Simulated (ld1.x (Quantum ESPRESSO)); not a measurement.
# PBE PAW dataset for Np (Z = 93), scalar-relativistic all-electron reference.

```json
{
  "Element": "Np (Z = 93)",
  "Generator": "ld1.x (Quantum ESPRESSO) 7.5",
  "Type": "PAW",
  "Functional": "PBE",
  "Relativity": "scalar-relativistic",
  "Frozen core": "[Xe] 4f14 5d10",
  "Valence charge": "15",
  "Reference configuration": "5f4 6s2 6p6 6d1 7s0 7p0 (charge +2)",
  "Partial waves": "6s (bound): rcut 1.80, rcutus 2.00 bohr; 7s (bound, empty): rcut 1.80, rcutus 2.00 bohr; 6p (bound): rcut 2.25, rcutus 2.95 bohr; 7p (bound, empty): rcut 2.25, rcutus 2.95 bohr; 6d (bound): rcut 2.20, rcutus 3.00 bohr; 6d channel at -0.65 Ry: rcut 2.20, rcutus 3.00 bohr; 5f (bound): rcut 1.40, rcutus 1.60 bohr; 5f channel at 3.1 Ry: rcut 1.40, rcutus 1.60 bohr",
  "Local potential": "all-electron potential smoothed inside 2.85 bohr (lloc = -2)",
  "Core correction": "Bessel-smoothed model core, default radius (core density twice the valence density)",
  "Augmentation charge": "BESSEL, radius 1.50 bohr"
}
```

Poles of the logarithmic derivatives, all-electron (AE) and pseudo (PS). s: poles at -4.6, 0.8 (AE) and -4.6, 0.7 (PS) Ry. p: poles at -2.6, 2.3 (AE) and -2.6, 2.1 (PS) Ry. d: poles at -0.4, 4.7 (AE) and -0.4, 4.5 (PS) Ry. f: poles at -1.2, 2.4 (AE) and -1.2, 2.4 (PS) Ry. Test radius 3.23 bohr.

* Cutoffs needed: 55 Ry and 90 Ry (the cutoffs (Ry, on a coarse ladder) from which the occupation-weighted sum of valence levels, in a spherical-Bessel basis at the reference potential, stays within 10 and 1 mRy of its value at 400 Ry)
* Ghost test: no extra level below or beside the all-electron valence levels (s, p, d, f tested) (spherical-Bessel basis up to 400 Ry, 20 bohr box)
* Largest excitation error: +35 meV (all-electron minus pseudo) for 5f4 6s2 6p6 6d1 7s0 7p2, out of 7 test configurations
* Lowest eigenvalue of the overlap operator: 0.09 (p channel)

Run time: the run behind this took 2.8 s on one thread (processor not recorded).
